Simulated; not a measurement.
Species: Ti4+. Configuration: [He] 2s2 2p5 3s2 3p6 3d1 (not the ground configuration). All-electron calculation, scalar-relativistic Kohn-Sham, RPBE, spin-polarised, spherical densities, point nucleus; open shells are filled with parallel spins first. Program: a radial shooting solver on a logarithmic mesh with Libxc functionals.

Normalised radial functions P(r) = r R(r), r in bohr:

```
   r/bohr * 3d up, o 3d down (the largest magnitude, 0.967, reaches the edge; | marks zero, & curves that meet)
 0.007423 &
  0.00837 &
 0.009437 &
  0.01064 &
   0.0119 &
  0.01342 &
  0.01513 &
  0.01706 &
  0.01908 &
  0.02151 &
  0.02426 &
  0.02735 &
  0.03059 &
  0.03449 &
  0.03889 &
  0.04384 &
  0.04904 &
  0.05529 |&
  0.06234 |&
  0.07029 |&
  0.07862 | &
  0.08864 | &
  0.09995 |  &
   0.1127 |   &
    0.126 |    &
   0.1421 |     &
   0.1602 |       &
   0.1807 |         &
   0.2021 |           o*
   0.2278 |              o*
   0.2569 |                  &
   0.2896 |                      &
    0.324 |                          o*
   0.3653 |                              o*
   0.4118 |                                   o*
   0.4643 |                                        o*
   0.5194 |                                            o*
   0.5856 |                                                o*
   0.6603 |                                                   o*
   0.7444 |                                                     o*
   0.8327 |                                                      &
   0.9388 |                                                     &
    1.059 |                                                  &
    1.193 |                                              &
    1.335 |                                         &
    1.505 |                                  *o
    1.697 |                            *o
    1.913 |                      &
     2.14 |                *o
    2.413 |           *o
    2.721 |       &
    3.068 |    &
    3.431 |  &
    3.869 |&
```

3d up: eigenvalue -57.289 eV, 0 radial nodes, <r> = 1.06 bohr, 90 % of the charge inside 1.72 bohr. 3d down (empty): eigenvalue -55.588 eV, 0 radial nodes, <r> = 1.08 bohr, 90 % of the charge inside 1.75 bohr.

The calculation behind this took 0.12 s on one thread (processor not recorded).
